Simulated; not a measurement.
Reaction (substitution at a C–C bond): `CCCCS` + `C[NH][AlH2]` → `CC[N](C)[AlH2]` + `CCS`

Program: an electronic-structure code. Geometries: PBE0-D4/def2-TZVP. ΔE: electronic, gas phase. CBS: MP2 limit from def2 TZ/QZ plus the TZ coupled-cluster correction, frozen cores. Functionals use def2-TZVPP. HSE06 is defined as in plane-wave codes. One conformer a species, not always the lowest.

`CCCCS`:

Z-matrix (Å, degrees):
```
C
C 1 1.519
H 1 1.093 2 111.1
H 1 1.093 2 111.1 3 -119.6
H 1 1.092 2 111.5 3 120.2
C 2 1.521 1 112.7 3 59.7
H 2 1.096 1 109.7 3 -178.3
H 2 1.096 1 109.7 3 -62.2
C 6 1.516 2 112.6 1 179.6
H 6 1.095 2 110.1 1 -58.4
H 6 1.096 2 109.5 1 58.0
S 9 1.811 6 114.4 2 177.5
H 9 1.094 6 110.5 2 60.2
H 9 1.093 6 111.2 2 -58.3
H 12 1.343 9 96.7 6 62.1
```

`C[NH][AlH2]`:

```xyz
9

C     0.623    0.394    1.043
N     0.078   -0.544    0.085
Al   -0.844   -0.207   -1.384
H     1.715    0.327    1.118
H     0.212    0.249    2.049
H     0.382    1.416    0.739
H     0.281   -1.500    0.337
H    -1.316   -1.446   -2.251
H    -1.132    1.311   -1.735
```

`CC[N](C)[AlH2]`:

Z-matrix (Å, degrees):
```
C
C 1 1.512
H 1 1.093 2 111.6
H 1 1.092 2 110.0 3 -119.7
H 1 1.093 2 111.6 3 120.6
N 2 1.446 1 114.3 3 -60.3
H 2 1.102 1 109.1 3 177.1
H 2 1.102 1 109.1 3 62.3
Al 6 1.778 2 129.2 1 0.1
C 6 1.447 2 111.1 1 -179.9
H 9 1.585 6 114.7 2 180.0
H 9 1.582 6 122.1 2 -0.0
H 10 1.099 6 111.5 2 -59.9
H 10 1.099 6 111.5 2 59.8
H 10 1.092 6 110.8 2 180.0
```

`CCS`:

Cartesian coordinates in Å:
```
C 0.837 0.465 -0.105
C -0.645 0.162 -0.170
S -1.208 -1.053 1.051
H 1.121 0.812 0.890
H 1.104 1.238 -0.831
H 1.430 -0.425 -0.330
H -1.234 1.054 0.054
H -0.941 -0.171 -1.167
H -0.465 -2.080 0.608
```

**Question.** Is it downhill or uphill in electronic energy at CCSD(T)/CBS, and by how much? (Estimate.)

**Answer.** The program gave: Uphill: ΔE = +27.2 kJ/mol.

**Question.** What do these levels give: BLYP-D4, r2SCAN-D4, r2SCANh-D4, ωB97M-V, PBE, HSE06, HF/def2-SVP, CCSD/def2-SVP, MP2/def2-TZVPP, CCSD(T)/def2-TZVPP, MP2/def2-QZVPP, HF/CBS(def2)? (An estimate is asked.)

**Answer.** The calculation gave: BLYP-D4 20.0, r2SCAN-D4 23.4, r2SCANh-D4 24.3, ωB97M-V 25.5, PBE 23.9, HSE06 26.4, HF/def2-SVP 29.7, CCSD/def2-SVP 24.9, MP2/def2-TZVPP 26.4, CCSD(T)/def2-TZVPP 25.8, MP2/def2-QZVPP 27.2, HF/CBS(def2) 34.9 kJ/mol.

Largest T1 diagnostic among the species: 0.012.

In def2-TZVPP, CCSD(T) changes the Hartree–Fock value by −9.0 kJ/mol (the triples alone add −2.1 kJ/mol) and MP2 changes it by −8.4 kJ/mol. Leaving LDA and LC-ωPBE aside and taking each functional with its dispersion term where it has one, the values, not all of them listed here, spread over 7.5 kJ/mol, from revPBE-D4 to B2PLYP. LDA lies −8.3 kJ/mol from PBE without D4.

Wall times of runs on species here (9 to 15 atoms): LC-wPBE/def2-TZVPP single point, 1.5 s on 4 threads; PBE-D4/def2-TZVPP single point (4 runs), 1.7 to 3.8 s each on 2 to 4 threads; CCSD(T)/def2-SVP single point (4 runs), 1.1 to 12 s each on 2 to 4 threads; B97M-V/def2-TZVPP single point (4 runs), 3.8 to 15 s each on 2 to 4 threads; MP2/def2-QZVPP single point (4 runs), 9.5 to 45 s each on 2 to 4 threads; CCSD(T)/def2-TZVPP single point (4 runs), 15 s to 18 min each on 2 to 4 threads. They ran on Arm Neoverse V1 or Intel Xeon Platinum 8259CL (where recorded). Some hosts were shared with other jobs. The program was a development build.
